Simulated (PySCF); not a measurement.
**CH8Ge2**

CH8Ge2 is a small molecule, neutral, singlet. The structure, one conformer, was relaxed in the gas phase by PBE0-D3(BJ)/def2-SVP. No frequency run checks that it is a minimum.

SMILES: [GeH3][CH2][GeH3]

```
atom   x (Å)   y (Å)   z (Å)
  C1   0.006  -0.786   0.016
 Ge2   1.594   0.286   0.411
 Ge3  -1.605   0.259  -0.358
  H4   0.220  -1.428  -0.852
  H5  -0.195  -1.449   0.872
  H6   1.328   1.196   1.626
  H7   2.795  -0.629   0.726
  H8   1.947   1.171  -0.801
  H9  -1.386   1.133  -1.608
 H10  -1.926   1.178   0.837
 H11  -2.807  -0.674  -0.606
```

Shieldings: GIAO PBE0/pcSseg-2. Shifts are against computed references at the same level: C TMS (σ 184.1 ppm), H TMS (σ 31.24 ppm). Core levels by delta-SCF with SCAN, pcX-2 on the ionised atom and pcseg-1 elsewhere, spin-free X2C; from the vacuum level, for chosen atoms.

(1) Give the shieldings and core levels atom by atom.

(2) By CAM-B3LYP/def2-SVPD (TDDFT singlets, Tamm-Dancoff triplets, ionisation by delta-SCF), where does absorption start, and what does vertical ionisation take?

Answers

(1) 
```csv
atoms,bonded to,σ (ppm),δ (ppm),core level (eV)
C1,2 Ge + 2 H,197.8,-13.7,1s 290.09
Ge2 Ge3,1 C + 3 H,1542.1,-,-
H4 H5,1 C,31.19,0.05,-
H6 H7 H8,1 Ge,27.28,3.96,-
H9 H10 H11,1 Ge,27.29,3.96,-
```

Values are those of this one static structure, with the three H of a rotating XH3 group averaged; atoms that internal rotation interchanges would show their mean in an NMR spectrum.

(2) The lowest singlet lies at 7.66 eV (f 0.011), the strongest of the first 6 at 8.23 eV (f 0.471), the lowest triplet at 7.28 eV; vertical ionisation takes 10.54 eV.

Shieldings and excitations lack spin-orbit coupling, which matters at and next to atoms heavier than Zn.

Time and hardware: 3 timed runs behind this (inputs of 11 atoms) needed 5.6 to 84 s of wall time each, on one thread of Arm Neoverse V2. Of these: PBE0/pcSseg-2 NMR shielding, 41 s; TDDFT CAM-B3LYP/def2-SVPD, 84 s. Each time covers all that its run computed. The hosts were shared with other jobs.
